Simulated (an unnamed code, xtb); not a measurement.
Ranking isomers of C3H9AlO3

6 gas-phase structures of C3H9AlO3, from a drawn sample of its isomers (lower ones may exist). Each was relaxed with GFN2-xTB; where two conformers were screened, the lower at r2SCAN-D4/def2-SVP is listed:

A. `CC[C@H](O)[O][AlH][OH]`, a singlet
B. `C[C@H](CO)[O][AlH][OH]`, a singlet
C. `CC[O][Al]([OH])[O]C`, a singlet
D. `CC(C)[O][Al]([OH])[OH]`, a singlet
E. `CO[C@@H](C)[O][AlH][OH]`, a singlet
F. a singlet given by its coordinates

F (Å):

```xyz
16

C    -1.6197   -0.6704   -0.2293
C    -0.2145   -1.2358   -0.1214
C     0.6010   -1.0646   -1.3905
Al    1.6547    0.4273   -0.4795
O     0.5428   -0.4708    0.8493
O     3.2265    0.1514   -0.0591
O     0.9594    1.9241   -0.6156
H    -2.1962   -1.2377   -0.9549
H    -2.1375   -0.7103    0.7295
H    -1.5525    0.3638   -0.5573
H    -0.2465   -2.2737    0.2381
H     0.1128   -0.4154    1.7100
H     1.1482   -1.9785   -1.6160
H    -0.0455   -0.8590   -2.2390
H     4.0846   -0.1843    0.1413
H     0.7929    2.8413   -0.7565
```

Close contacts (Å): C1–C2 1.52, C2–C3 1.52, C2–O5 1.45, C3–Al4 2.04, Al4–O5 1.95, Al4–O6 1.65, Al4–O7 1.66, C1–H8 1.09, C1–H9 1.09, C1–H10 1.09, C2–H11 1.10, C3–H13 1.09, C3–H14 1.09, O5–H12 0.96, O6–H15 0.94, O7–H16 0.94.

Question: Which do you expect lowest at r2SCAN-D4/def2-SVP, and how would the others follow?

Answer: Calculated order at r2SCAN-D4/def2-SVP: D (0.000), C (0.691), F (1.015), A (1.878), B (2.188), E (2.239) eV.

Energies above the lowest of each column, in eV:

```
structure  GFN2-xTB  HF/STO-3G  r2SCAN-D4/def2-SVP
        D     0.000      0.000               0.000
        C     0.601      0.168               0.691
        F     1.239      1.122               1.015
        A     0.922      1.875               1.878
        B     1.166      2.253               2.188
        E     1.060      1.821               2.239
```

Every level run on D puts it lowest or level with the lowest. Flexible structures stand in one conformer each, not always the lowest. Frequencies (GFN2-xTB) were run for C alone.

Over these structures GFN2-xTB departs from r2SCAN-D4/def2-SVP by 0.549 eV on average once a common shift is removed. The r2SCAN-D4/def2-SVP energy: about 3.3 s on a shared host (unnamed code).

Hardware for the timed runs behind this: 2 threads of Arm Neoverse V2. The machines were shared with other jobs. The unnamed code was a development build.
